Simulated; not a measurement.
Calculated with an electronic-structure code (gas phase, PBE0-D4/def2-TZVP geometries, no zero-point term in ΔE). CCSD(T)/CBS is the MP2 limit (def2-TZVPP, def2-QZVPP) plus CCSD(T) − MP2 in def2-TZVPP, frozen cores. DFT in def2-TZVPP. For Ge outer-core shells are correlated without core-valence functions, which leaves a few kJ/mol of doubt a bond. Scalar relativity is left out up to krypton. One conformer a species, not always the lowest.

`[CH3][Ge][O][SiH3]` → `[GeH3][SiH]1CO1`  (isomerisation)

| level | ΔE (kJ/mol) |
| --- | --- |
| PBE-D4 | 167.2 |
| ωB97X-V | 183.4 |
| ωB97M-V | 197.3 |
| PBE | 166.3 |
| HF/def2-TZVPP | 229.1 |
| HF/def2-QZVPP | 230.3 |
| HF/CBS(def2) | 230.4 |
| CCSD/CBS(def2) | 202.4 |

(1) What does CCSD(T)/CBS give? (An estimate is asked.)

Largest T1 diagnostic among the species: 0.014.

Answers

(1) The calculation gave: +196.5 kJ/mol. The listed levels differ from it by -29.3, -13.1, 0.8, -30.2, 32.6, 33.8, 33.9, 5.9 kJ/mol.

From PBE to PBE0 (25 % exact exchange), in def2-TZVPP and without D4, ΔE moves by +4.4 kJ/mol. In def2-TZVPP, CCSD(T) changes the Hartree–Fock value by −40.4 kJ/mol (the triples alone add −5.9 kJ/mol) and MP2 changes it by −37.4 kJ/mol.

CCSD(T)/CBS has its own doubt, a few kJ/mol and more with outer-core shells, so smaller differences from it don't rank the levels.

Wall times of runs on species here (10 atoms): PBE-D4/def2-TZVPP single point (2 runs), 1.9 to 4.9 s each on 2 to 4 threads; PBE0-D4/def2-TZVP vibrational analysis, 7.9 min on 2 threads. The processor was Intel Xeon at 2.6 GHz (where recorded). Some hosts were shared, and the program was a development build.
